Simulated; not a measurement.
The ruthenium ion Ru4+, 40 electrons, occupied as [Ar] 3d10 4s2 4p5 4d5 (not the ground configuration).

Method: scalar-relativistic Kohn-Sham, PBEsol, spin-polarised, spherical densities, finite nucleus; open shells are filled with parallel spins first (spin-orbit coupling, left out, can overturn this in heavy ions); Fermi nuclear charge, rms radius 4.4809 fm; computed with a radial shooting solver on a logarithmic mesh with Libxc functionals.

Energy parts (hartree):
| part | energy |
|---|---|
| total | -4523.32114 |
| kinetic | 4677.29226 |
| electron-nucleus | -10835.61329 |
| Hartree | 1764.57399 |
| exchange-correlation | -129.57410 |

Orbitals (lengths in bohr, moments of r in powers of bohr):
orbital  occ.  eigenvalue (hartree)   <1/r>      <r>
1s up       1             -807.7397   45.85  0.03345
1s down     1             -807.7320   45.85  0.03345
2s up       1             -117.8979   10.36   0.1457
2s down     1             -117.8593   10.36   0.1457
2p up       3             -105.8286   10.05   0.1270
2p down     3             -105.7955   10.05   0.1270
3s up       1             -22.41516   3.594   0.4029
3s down     1             -22.38725   3.594   0.4027
3p up       3             -18.45069   3.423   0.4031
3p down     3             -18.41926   3.423   0.4029
3d up       5             -12.06851   3.196   0.3841
3d down     5             -12.02617   3.197   0.3836
4s up       1              -4.80044   1.368    1.001
4s down     1              -4.59761   1.378   0.9971
4p up       3              -3.67073   1.237    1.090
4p down     2              -3.46170   1.243    1.088
4d up       5              -2.01992  0.9761    1.344
4d down     0              -1.81597  0.9653    1.367

The highest occupied level is 4d up at -54.965 eV. The electron density at the nucleus is 1.123e+05 e/bohr^3 (large components only). The density falls to 0.001 e/bohr^3 at r = 3.01 bohr. Spin moment in Bohr magnetons: 6. The spin density at the nucleus is -5.005 e/bohr^3 (1s -0.672, 2s -1.509, 3s 0.582, 4s -3.405). Summed over all electrons, <r^2> = 22.95 bohr^2, which gives a Langevin (diamagnetic) susceptibility term of -18.2 x 10^-6 cm^3/mol.

Timing: the calculation behind this took 0.18 s of wall time on one thread (processor not recorded).
